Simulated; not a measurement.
Results of a calculation; reference values are marked as such.
Polarisability of the californium ion Cf+, [Rn] 5f10 7s1, at imaginary frequency. Code: a radial shooting solver on a logarithmic mesh with Libxc functionals. Model: scalar-relativistic Kohn-Sham, LDA (Slater exchange, Perdew-Wang correlation), spin-polarised, spherical densities, finite nucleus; open shells are filled with parallel spins first (spin-orbit coupling, left out, can overturn this in heavy ions); Fermi nuclear charge, rms radius 5.84 fm (estimated from 0.836 A^(1/3) + 0.57 fm). Response by self-consistent Sternheimer equations with the Hartree and adiabatic LDA kernel, the relativistic mass of each level held fixed and spin-orbit coupling left out.

w (hartree),alpha1(iw) (bohr^3)
0.00266,49.10
0.0143,48.83
0.0360,47.41
0.0697,43.40
0.118,36.12
0.186,27.16
0.280,19.19
0.413,13.44
0.605,9.565
0.892,6.775
1.35,4.553
2.12,2.748
3.59,1.399
6.94,0.5338
17.5,0.1188

Static values: alpha1 = 49.11 bohr^3 (7.277 angstrom^3; uncoupled 84.43). C6 = 438.5, triple-dipole C9 = 14130 atomic units. One-pole (London) frequency 4 C6 / (3 alpha1^2) = 0.242 hartree, against 0.356 for minus the highest occupied eigenvalue.

Cost: the calculation behind this took 4 s of wall time on one thread (processor not recorded).
